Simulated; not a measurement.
Computed order of ionisation of darmstadtium. At each step one electron was removed from each of the four highest sub-shells of the ion before, moves of one valence electron (up to charge 6) and the configuration listed by NIST were tried, and the lowest configuration was kept. All-electron calculation, Dirac Kohn-Sham, BLYP, spin-unpolarised, spherical densities, finite nucleus; Fermi nuclear charge, rms radius of each element as measured or else 0.836 A^(1/3) + 0.57 fm. Program: a radial shooting solver on a logarithmic mesh with Libxc functionals. Sub-shells are occupied by j as written (lower j first in brackets).

[
 {"species": "Ds28+", "lowest configuration found": "[Xe] 4f14 5d10 5f(5/2: 3, 7/2: 0) 6s1", "NIST configuration": "-", "margin to the next tried (eV)": "1.216", "IE (eV)": "745.17", "NIST IE (eV)": "-", "kind": ""},
 {"species": "Ds29+", "lowest configuration found": "[Xe] 4f14 5d10 5f(5/2: 3, 7/2: 0)", "NIST configuration": "-", "margin to the next tried (eV)": "4.543", "IE (eV)": "781.12", "NIST IE (eV)": "-", "kind": ""},
 {"species": "Ds30+", "lowest configuration found": "[Xe] 4f14 5d10 5f(5/2: 2, 7/2: 0)", "NIST configuration": "-", "margin to the next tried (eV)": "190.24", "IE (eV)": "818.41", "NIST IE (eV)": "-", "kind": ""},
 {"species": "Ds31+", "lowest configuration found": "[Xe] 4f14 5d10 5f(5/2: 1, 7/2: 0)", "NIST configuration": "-", "margin to the next tried (eV)": "191.06", "IE (eV)": "856.22", "NIST IE (eV)": "-", "kind": ""},
 {"species": "Ds32+", "lowest configuration found": "[Xe] 4f14 5d10", "NIST configuration": "same", "margin to the next tried (eV)": "191.84", "IE (eV)": "1087.1", "NIST IE (eV)": "1087", "kind": "theory"},
 {"species": "Ds33+", "lowest configuration found": "[Xe] 4f14 5d(3/2: 4, 5/2: 5)", "NIST configuration": "same", "margin to the next tried (eV)": "34.256", "IE (eV)": "1127.4", "NIST IE (eV)": "1125", "kind": "theory"},
 {"species": "Ds34+", "lowest configuration found": "[Xe] 4f14 5d(3/2: 4, 5/2: 4)", "NIST configuration": "same", "margin to the next tried (eV)": "34.817", "IE (eV)": "1168.1", "NIST IE (eV)": "1165", "kind": "theory"},
 {"species": "Ds35+", "lowest configuration found": "[Xe] 4f14 5d(3/2: 4, 5/2: 3)", "NIST configuration": "same", "margin to the next tried (eV)": "35.383", "IE (eV)": "1209.1", "NIST IE (eV)": "1208", "kind": "theory"},
 {"species": "Ds36+", "lowest configuration found": "[Xe] 4f14 5d(3/2: 4, 5/2: 2)", "NIST configuration": "same", "margin to the next tried (eV)": "35.954", "IE (eV)": "1250.4", "NIST IE (eV)": "1250", "kind": "theory"},
 {"species": "Ds37+", "lowest configuration found": "[Xe] 4f14 5d(3/2: 4, 5/2: 1)", "NIST configuration": "same", "margin to the next tried (eV)": "36.530", "IE (eV)": "1292.1", "NIST IE (eV)": "1290", "kind": "theory"},
 {"species": "Ds38+", "lowest configuration found": "[Xe] 4f14 5d(3/2: 4, 5/2: 0)", "NIST configuration": "same", "margin to the next tried (eV)": "37.111", "IE (eV)": "1371.8", "NIST IE (eV)": "1369", "kind": "theory"},
 {"species": "Ds39+", "lowest configuration found": "[Xe] 4f14 5d(3/2: 3, 5/2: 0)", "NIST configuration": "same", "margin to the next tried (eV)": "159.72", "IE (eV)": "1415.3", "NIST IE (eV)": "1412", "kind": "theory"}
]

Reference values: NIST Atomic Spectra Database (exp. = measured, semi-emp. = semi-empirical, theory = theoretical value adopted there). Spin polarisation and multiplet splitting are left out, so open shells lie too high by an amount that depends on their filling.

Beside tabulated values, note that spin-unpolarised runs miss the spin-polarisation part of the exchange energy of open shells.

Timing: 13 timed runs behind this took 0.31 to 0.44 s of wall time each (median 0.4 s), on one thread (processor not recorded).
